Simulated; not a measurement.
All-electron atom: Cm18+ in [Xe] 4f14 5d10. Calculated with a radial shooting solver on a logarithmic mesh with Libxc functionals: non-relativistic Kohn-Sham, LDA (Slater exchange, Perdew-Wang correlation), spin-unpolarised, spherical densities, point nucleus; relativity is left out, which matters for an element this heavy.

Normalised radial functions P(r) = r R(r), r in bohr:

r,4p,5d
0.0005973,0.0016,0.0000
0.0007777,0.0026,0.0000
0.001021,0.0045,0.0000
0.001329,0.0075,0.0000
0.001731,0.0125,0.0001
0.002272,0.0210,0.0002
0.002958,0.0345,0.0004
0.003883,0.0568,0.0008
0.005056,0.0909,0.0016
0.006637,0.1449,0.0035
0.008642,0.2223,0.0073
0.01125,0.3305,0.0148
0.01477,0.4753,0.0300
0.01923,0.6364,0.0575
0.02525,0.7855,0.1075
0.03287,0.8418,0.1864
0.04315,0.7032,0.3038
0.05618,0.2924,0.4398
0.07316,-0.3598,0.5493
0.09603,-1.0162,0.5383
0.125,-1.1758,0.3054
0.1641,-0.4849,-0.1697
0.2137,0.7872,-0.6516
0.2805,1.8463,-0.7737
0.3653,1.9320,-0.2823
0.4756,1.2512,0.5962
0.6243,0.4910,1.2829
0.8129,0.1162,1.2953
1.067,0.0136,0.7931
1.389,0.0008,0.2983
1.824,0.0000,0.0583
2.375,0.0000,0.0056

4p: eigenvalue -1478.1 eV, 2 radial nodes at r = 0.0638, 0.183 bohr, <r> = 0.344 bohr, 90 % of the charge inside 0.494 bohr. 5d: eigenvalue -454.49 eV, 2 radial nodes at r = 0.150, 0.400 bohr, <r> = 0.754 bohr, 90 % of the charge inside 1.08 bohr.

Time and hardware: the calculation behind this took 0.11 s on one thread (processor not recorded).
